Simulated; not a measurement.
Reactions of C$_{2}$H$_{6}$F$_{2}$OSi (`CC(O)(F)[SiH2]F`).

Calculated with an electronic-structure code (gas phase, PBE0-D4/def2-TZVP geometries, no zero-point term in ΔE). CCSD(T)/CBS is the MP2 limit (def2-TZVPP, def2-QZVPP) plus CCSD(T) − MP2 in def2-TZVPP, frozen cores. This one scheme is used for every species. DFT in def2-TZVPP. For Ge outer-core shells are correlated without core-valence functions, which leaves a few kJ/mol of doubt a bond. Scalar relativity is left out up to krypton. Each species was taken in one conformer, which may not be the lowest.

| reaction | HF/CBS(def2) (kJ/mol) | ωB97M-V (kJ/mol) | PBE-D4 (kJ/mol) |
| --- | --- | --- | --- |
| `CC(O)(F)[SiH2]F` → `CC(O)F` + `F[SiH]` | 152 | 168 | 174 |
| `CC(O)(F)[SiH2]F` + HCl → `F[SiH2]Cl` + `CC(O)F` | -156 | -132 | -125 |
| `CC(O)(F)[SiH2]F` + `C[NH][GeH3]` → `C[N]([GeH3])[SiH2]F` + `CC(O)F` | -124 | -111 | -102 |
| `CC(O)(F)[SiH2]F` + `C[SiH2]O` → `C[SiH2]O[SiH2]F` + `CC(O)F` | -196 | -159 | -144 |
| `CC(O)(F)[SiH2]F` + `CC[SiH2]C` → `CC[SiH2][SiH2]F` + `CC(C)(O)F` | -5 | 6 | -5 |
| `CC(O)(F)[SiH2]F` + H–F → `CC(F)(F)[SiH2]F` + H₂O | -6 | 2 | 3 |
| `CC(O)(F)[SiH2]F` + `BO` → `BO[SiH2]F` + `CC(O)F` | -165 | -127 | -111 |
| `CC(O)(F)[SiH2]F` → `OC(F)([SiH3])CF` | 224 | 216 | 206 |
| `CC(O)(F)[SiH2]F` + H–F → `CC(O)(F)F` + `F[SiH3]` | -50 | -19 | -10 |
| `CC(O)(F)[SiH2]F` → `CC(O)(F)F` + `[SiH2]` | 323 | 341 | 344 |

Task: Give the CCSD(T)/CBS values in the same order. (Estimate.)

Result: The calculation gave: 174, -133, -116, -164, -1, 6, -132, 223, -7, 354 kJ/mol.

Largest T1 diagnostic: 0.015, for `F[SiH]`.

Wall-clock times of runs on species here (2 to 14 atoms): PBE-D4/def2-TZVPP single point (21 runs), 0.2 to 11 s each on 2 to 4 threads, plus one NVIDIA H100 GPU for one of the runs; PBE0-D4/def2-TZVP vibrational analysis (17 runs), 0.8 s to 4.7 min each on 2 to 4 threads, plus one NVIDIA H100 GPU for one of the runs. They ran on various AMD EPYC, Arm Neoverse and Intel Xeon processors (where recorded). Some hosts and some GPUs were shared with other jobs. The program was a development build.
